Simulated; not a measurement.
A set of 12 reactions (substitution), with CCSD(T)/CBS values in kJ/mol:

```csv
reaction,ΔE
`C=C[SiH2][SiH2]S` + `C=CCS` → `C=CCSC=C` + `[SiH3][SiH2]S`,26.6
`CC(C)(C)C(C)(C)C` + `[CH3][Nb](=[NH])([F])[Cl]` → `CC(C)(C)[N]=[Nb]([CH3])([F])[Cl]` + `CC(C)C`,-30.5
`CC(F)C=N` + HBr → `N=CBr` + `CCF`,29.8
`[CH3][Al]1[CH2]C[SiH2]1` + `CC(F)S` → `CSC(C)F` + `[CH2]1C[SiH2][AlH]1`,50.3
`C[O][Ti]([F])([F])[SeH]` + `BNCO` → `BNCOC` + `[OH][Ti]([F])([F])[SeH]`,14.6
`C=C([SiH3])[SiH3]` + H–F → `C=C(F)[SiH3]` + SiH₄,85.7
`C=C[SiH](N)CC` + `[NH2][GeH3]` → `CC[NH][GeH3]` + `C=C[SiH2]N`,66.4
`CCC[SiH2]Cl` + `O[SiH3]` → `CCCO[SiH3]` + `[SiH3]Cl`,84.2
`CSB(C)N` + `BN[SiH2]C` → `BN(C)[SiH2]C` + `CB(N)S`,21.8
`CCNBN` + `FC1NCO1` → `CN1COC1F` + `CNBN`,25.1
`CC(C)(C)Cl` + `[O]=[V]([OH])([OH])[OH]` → `C[O][V](=[O])([OH])[OH]` + `CC(C)Cl`,63.1
`NBCN` + `BO` → `BOCN` + `BN`,38.8
```

Calculated with an electronic-structure code (gas phase, PBE0-D4/def2-TZVP geometries, no zero-point term in ΔE). CCSD(T)/CBS adds triple-zeta CCSD(T) − MP2 to the extrapolated MP2 energy (def2 sets, frozen cores). This one scheme is used for every species. Functionals use def2-TZVPP. B3LYP here is the variant with VWN-RPA as its local correlation; programs differ in this. Elements past krypton have def2 core potentials. For Br, Ge, Nb, Se, Ti, V outer-core shells are correlated without core-valence functions, which leaves a few kJ/mol of doubt a bond. Scalar relativity is left out up to krypton. One conformer a species, not always the lowest.

Task: Give the mean, mean absolute and largest difference (level minus CCSD(T)/CBS, kJ/mol) for: PBE-D4, r2SCAN-D4, ωB97X-V, B2PLYP, PBE, r2SCAN, PBE0, B3LYP, HF/def2-TZVPP, CCSD/def2-TZVPP, MP2/def2-QZVPP, SCS-MP2/def2-QZVPP, HF/CBS(def2), CCSD/CBS(def2). (An estimate is asked.)

Result: the program gave:
```tsv
level	mean	mean absolute	largest
PBE-D4	-5.6	5.6	-18.6
r2SCAN-D4	-4.2	5.1	-20.4
ωB97X-V	-4.7	4.9	-21.4
B2PLYP	-6.3	7.0	-20.1
PBE	-7.6	8.2	-26.4
r2SCAN	-4.8	5.7	-22.5
PBE0	-4.8	5.5	-18.1
B3LYP	-9.7	10.4	-31.1
HF/def2-TZVPP	-10.0	10.7	-31.3
CCSD/def2-TZVPP	-2.0	2.8	-8.0
MP2/def2-QZVPP	1.0	3.8	11.4
SCS-MP2/def2-QZVPP	-2.7	2.9	-14.7
HF/CBS(def2)	-10.0	10.7	-30.9
CCSD/CBS(def2)	-0.4	1.3	-2.8
```

The largest T1 diagnostic in the set is 0.032, for `[O]=[V]([OH])([OH])[OH]` (customary mark 0.02).

CCSD(T)/CBS is a level of theory with its own doubt, and the functionals carry their triple-zeta basis error, so these figures describe this set and don't rank the functionals.

Wall-clock times of runs on species here (2 to 26 atoms): PBE-D4/def2-TZVPP single point (48 runs), 0.2 to 7 s each on 2 to 6 threads, plus one NVIDIA H100 GPU for 6 of the runs; wB97X-V/def2-TZVPP single point (48 runs), 0.4 to 18 s each on 2 to 6 threads, plus one NVIDIA H100 GPU for 6 of the runs; MP2/def2-QZVPP single point (40 runs), 3.7 to 53 s each on 2 to 6 threads, plus one NVIDIA H100 GPU for 7 of the runs; PBE0-D4/def2-TZVP vibrational analysis (31 runs), 1.2 s to 5.3 min each on 2 to 4 threads, plus one NVIDIA H100 GPU for 2 of the runs. They ran on various AMD EPYC, Arm Neoverse and Intel Xeon processors (where recorded). Some hosts and some GPUs were shared with other jobs. The program was a development build.
